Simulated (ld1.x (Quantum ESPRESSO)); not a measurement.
# Scattering properties, ultrasoft potential for In (Z = 49)

In (Z = 49), ultrasoft, made with ld1.x (Quantum ESPRESSO) 7.5 (PBE, scalar-relativistic). Core [Ar] 3d10 4s2, reference 4p6 4d10 5s1.5 5p1.5. Waves: 5s (bound): rcut 2.05, rcutus 2.20 bohr; 5s channel at 0.8 Ry: rcut 2.05, rcutus 2.20 bohr; 4p (bound): rcut 1.20, rcutus 1.40 bohr; 5p (bound): rcut 1.20, rcutus 1.40 bohr; 4d (bound): rcut 1.30, rcutus 1.70 bohr; 4d channel at -1.1 Ry: rcut 1.30, rcutus 1.70 bohr. Local part: all-electron potential smoothed inside 2.15 bohr (lloc = -1). Core correction: none. Augmentation charge: built from norm-conserving waves at rcut, not smoothed further.

The phase is arctan(r·u′/u) with u = r·R(r), unwrapped; energies in Ry, scanned from -8 to 5 Ry. A pole is an energy at which the radial function vanishes at the test radius. The pseudo phase is shifted by a multiple of π to meet the all-electron one at the reference energy, and phase errors are pseudo minus all-electron; the curves can meet again beyond the range given. Levels narrower than the energy grid can be missing from the lists of poles.

```tsv
channel	radius (bohr)	reference energy (Ry)	poles, all-electron	poles, pseudo	unbroken range about the reference energy with phases within 0.05 rad	phase error 1 Ry above the reference energy (rad)
s	2.40	-0.64	1.69	1.62	not even at the reference energy	-0.024
p	2.40	-0.21	-5.77, 3.13	-5.85, -0.49, 4.96	not even at the reference energy	+0.606
d	2.40	-1.43	-1.25	-1.32	not even at the reference energy	-0.012
```

A Bessel basis up to 400 Ry misses an occupied level by 0.85 Ry, so cutoffs and ghosts were not judged. The potential misses its own reference levels by up to 1.1 eV, so it is not fit for use.

Phases in the s channel:

```csv
E (Ry),all-electron,pseudo
-8.00,1.412,1.409
-7.76,1.409,1.406
-7.52,1.405,1.403
-7.28,1.402,1.399
-7.04,1.398,1.395
-6.80,1.394,1.392
-6.56,1.390,1.387
-6.32,1.385,1.383
-6.08,1.381,1.378
-5.84,1.375,1.373
-5.60,1.370,1.367
-5.36,1.364,1.361
-5.12,1.357,1.354
-4.88,1.350,1.347
-4.64,1.342,1.338
-4.40,1.333,1.329
-4.16,1.322,1.319
-3.92,1.311,1.306
-3.68,1.298,1.293
-3.44,1.282,1.277
-3.20,1.264,1.258
-2.96,1.243,1.235
-2.72,1.217,1.208
-2.48,1.184,1.172
-2.24,1.142,1.127
-2.00,1.086,1.065
-1.76,1.007,0.978
-1.52,0.891,0.845
-1.28,0.707,0.631
-1.04,0.400,0.276
-0.80,-0.069,-0.227
-0.56,-0.569,-0.694
-0.32,-0.921,-0.999
-0.08,-1.134,-1.182
0.16,-1.267,-1.298
0.40,-1.355,-1.378
0.64,-1.419,-1.435
0.88,-1.466,-1.479
1.12,-1.504,-1.515
1.36,-1.535,-1.544
1.60,-1.562,-1.569
1.84,-1.585,-1.591
2.08,-1.606,-1.611
2.32,-1.625,-1.630
2.56,-1.644,-1.648
2.80,-1.662,-1.665
3.04,-1.680,-1.683
3.28,-1.699,-1.701
3.52,-1.719,-1.720
3.76,-1.740,-1.740
4.00,-1.764,-1.762
4.24,-1.792,-1.788
4.48,-1.823,-1.818
4.72,-1.862,-1.856
4.96,-1.910,-1.923
```

The run behind this took 3.3 s of wall time on one thread (processor not recorded).
